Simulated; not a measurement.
Task: All-electron atom: Ac in [Rn] 6d1 7s2. Method: Dirac Kohn-Sham, PBE, spin-unpolarised, spherical densities, point nucleus; open shells are shared between the two j in proportion to 2j + 1; computed with a radial shooting solver on a logarithmic mesh with Libxc functionals. Some entries of the table are withheld. Estimate them.

orbital  occ.  eigenvalue (eV)  <1/r> (bohr^-1)  <r^2> (bohr^2)
1s1/2       2        -106891.1            116.1       0.0002867
2s1/2       2        -19710.87            29.12        0.004250
2p1/2       2              (1)            29.01        0.002950
2p3/2       4              (2)            21.93        0.004120
3s1/2       2        -4913.926            10.62         0.02749
3p1/2       2        -4583.715            10.52             (3)
3p3/2       4        -3841.239            8.649             (4)
3d3/2       4        -3313.907            8.552         0.02335
3d5/2       6        -3160.825            8.163         0.02500
4s1/2       2        -1220.650            4.541          0.1287
4p1/2       2        -1073.634            4.427          0.1290
4p3/2       4        -883.4496            3.785          0.1575
4d3/2       4        -647.9942            3.600          0.1587
4d5/2       6        -612.7586            3.464          0.1680
4f5/2       6              (5)            3.180          0.1666
4f7/2       8              (6)            3.129          0.1714
5s1/2       2        -261.5385            1.982          0.5713
5p1/2       2        -206.2969            1.868          0.6285
5p3/2       4        -163.6592            1.633          0.7699
5d3/2       4         -83.3461            1.402           1.016
5d5/2       6         -77.1770            1.353           1.080
6s1/2       2         -40.3466           0.8250           2.871
6p1/2       2         -25.0725           0.7233           3.683
6p3/2       4         -18.3709           0.6279           4.734
7s1/2       2          -3.9480              (7)           21.29
6d3/2     0.4          -2.4779           0.3764           14.17
6d5/2     0.6          -2.1011           0.3547           16.00

Result: 
(1) 2p1/2 eigenvalue (eV): -18981.28
(2) 2p3/2 eigenvalue (eV): -15729.84
(3) 3p1/2 <r^2> (bohr^2): 0.02479
(4) 3p3/2 <r^2> (bohr^2): 0.03097
(5) 4f5/2 eigenvalue (eV): -304.2502
(6) 4f7/2 eigenvalue (eV): -295.3763
(7) 7s1/2 <1/r> (bohr^-1): 0.2888

Run time: the calculation behind this took 0.18 s (wall time) on one thread (processor not recorded).
